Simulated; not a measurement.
Input (wB97M-V/def2-TZVPD) for a single point on triplet CH3Cd+, an excited state of this closed-shell cation:

Input:
```yaml
crystal:
  periodic: [false, false, false]
  atoms:
    - {symbol: Cd, position_ang: [-0.25348114, -0.15121435, -0.20638745]}
    - {symbol: C, position_ang: [1.29567546, 0.77293611, 1.05495482]}
    - {symbol: H, position_ang: [1.75467220, -0.08341125, 1.53686241]}
    - {symbol: H, position_ang: [0.71897939, 1.41798297, 1.70885077]}
    - {symbol: H, position_ang: [1.91939039, 1.28610057, 0.33115536]}
basis:
  gaussian:
    orbitals: def2-TZVPD
hamiltonian:
  xc: {name: wB97M-V}
total_charge: 1
magnetization: {spin_polarized: true, initial_magnetization: 2}
```

End of the output:

```
integrals: 0.04 GiB planned
696 factors; their error is unknown
integrals: 0.07 GiB planned
235 factors; integrals over basis functions are off by at most 8.0e-6 eV
mean field: 0.58 GiB planned
mean field evaluation 1: about -5628.6854 eV, gradient 4.5e1 eV
mean field evaluation 2: about -5632.8622 eV, gradient 3.6e1 eV
mean field evaluation 4: about -5638.1507 eV, gradient 1.8e0 eV
mean field evaluation 8: about -5638.1775 eV, gradient 6.4e-2 eV
mean field evaluation 16: about -5638.2109 eV, gradient 4.2e-5 eV
mean field -5638.21089001 eV, -207.2004284911 hartree, gradient 4.3e-5 eV, S^2 2.003243; 0 other end points of the search recorded, 0 dependent functions left out
reference -5638.21093132 eV, -207.2004300094 hartree; 15, 13 occupied and 89, 91 virtual orbitals, 696 factors
Total energy: -5638.21093132 eV, -207.2004300094 hartree
```
